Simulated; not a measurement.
Level of theory: frozen-core CCSD(T)/def2-SVPD // B3LYP-D3(BJ)/def2-SVP.

Input:
```yaml
crystal:
  periodic: [false, false, false]
  atoms:
    - { symbol: Al, position_ang: [1.191772, -0.867583, 0.156898] }
    - { symbol: O, position_ang: [1.33385, 0.266756, -1.222208] }
    - { symbol: O, position_ang: [1.9279, -2.423613, -0.206052] }
    - { symbol: O, position_ang: [1.932715, -0.018247, 1.541522] }
    - { symbol: O, position_ang: [-0.544636, -1.042857, 0.502096] }
    - { symbol: Si, position_ang: [-1.71738, -0.115404, -0.123969] }
    - { symbol: O, position_ang: [-1.677973, 1.480052, 0.268721] }
    - { symbol: O, position_ang: [-1.641971, -0.25763, -1.810071] }
    - { symbol: O, position_ang: [-3.237283, -0.638205, 0.352971] }
    - { symbol: H, position_ang: [0.59698, 0.188009, -1.843965] }
    - { symbol: H, position_ang: [1.596194, -3.128794, 0.360448] }
    - { symbol: H, position_ang: [2.89494, 0.008434, 1.495356] }
    - { symbol: H, position_ang: [-0.770113, 1.869134, 0.404742] }
    - { symbol: H, position_ang: [-1.446582, -1.170069, -2.056912] }
    - { symbol: H, position_ang: [-3.655761, 0.054334, 0.877629] }
    - { symbol: O, position_ang: [0.869653, 2.312443, 0.484571] }
    - { symbol: H, position_ang: [1.098492, 1.793628, -0.328322] }
    - { symbol: H, position_ang: [1.249102, 1.689613, 1.146645] }
basis:
  gaussian: { orbitals: def2-SVPD }
correlation:
  method: ccsd_t
total_charge: -1
```

Output:

```
Functional definition: HF
2842 factors; integrals over basis functions are off by at most 1.1e-3 eV
mean field evaluation 1: about -30857.2176 eV, gradient 7.2e1 eV
mean field evaluation 2: about -30857.5607 eV, gradient 7.2e1 eV
mean field evaluation 4: about -30866.9290 eV, gradient 4.9e0 eV
mean field evaluation 8: about -30867.0153 eV, gradient 4.0e-1 eV
mean field evaluation 16: about -30857.2179 eV, gradient 7.2e1 eV
mean field -30867.01585775 eV, -1134.3419103574 hartree, gradient 3.6e-6 eV, S^2 0.000000; 0 other end points of the search recorded, 0 dependent functions left out
18 core orbitals not correlated
reference -30867.01585775 eV, -1134.3419103574 hartree; 32, 32 occupied and 246, 246 virtual orbitals, 2842 factors
second order -49.04032420 eV of doubles, -0.00000000 eV of singles
cycle   1  -48.48336453 eV  change    5.6e-1 eV  update   1.7e-1
cycle   2  -49.59630374 eV  change    -1.1e0 eV  update   4.6e-2
cycle   3  -49.89747760 eV  change   -3.0e-1 eV  update   2.5e-2
cycle   4  -49.87561706 eV  change    2.2e-2 eV  update   5.0e-3
cycle   5  -49.86850713 eV  change    7.1e-3 eV  update   2.3e-3
cycle   6  -49.87034433 eV  change   -1.8e-3 eV  update   6.8e-4
cycle   7  -49.87032898 eV  change    1.5e-5 eV  update   2.5e-4
cycle   8  -49.87003395 eV  change    3.0e-4 eV  update   8.7e-5
cycle   9  -49.86996948 eV  change    6.4e-5 eV  update   3.0e-5
perturbative correction -1.44221733 eV, -0.0530005092 hartree
Total energy: -30918.32804456 eV, -1136.2275984421 hartree
```

Cost: around 80 core-minutes (rough).
